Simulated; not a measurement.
Species: Nd, net charge 0, quintet state.

Basis-set convergence of Hartree-Fock and CCSD(T) correlation energies (hartree) with the program. Frozen core in correlated methods unless marked; unrestricted references for open shells; no spin-orbit coupling. Frozen are the shells of the preceding noble gas and the d and f shells that filled before the atom's block. Past Kr the def2 sets carry scalar-relativistic core potentials.

```
basis       functions       E(HF)  E(corr, CCSD(T))
----------  ---------  ----------  ----------------
def2-SVP           78  -559.63479          -0.06526
def2-TZVPP        102  -559.64729          -0.08351
def2-QZVPP        138  -559.64988          -0.08734
```

Question: Extrapolate the correlation energy of the two largest sets (X = 3 and 4) as X^-3.

Answer: E(corr) = (64·(-0.08734) - 27·(-0.08351))/37 = -0.0901 Eh, an estimate of the basis-set limit. The largest set recovers 96.9 % of it.
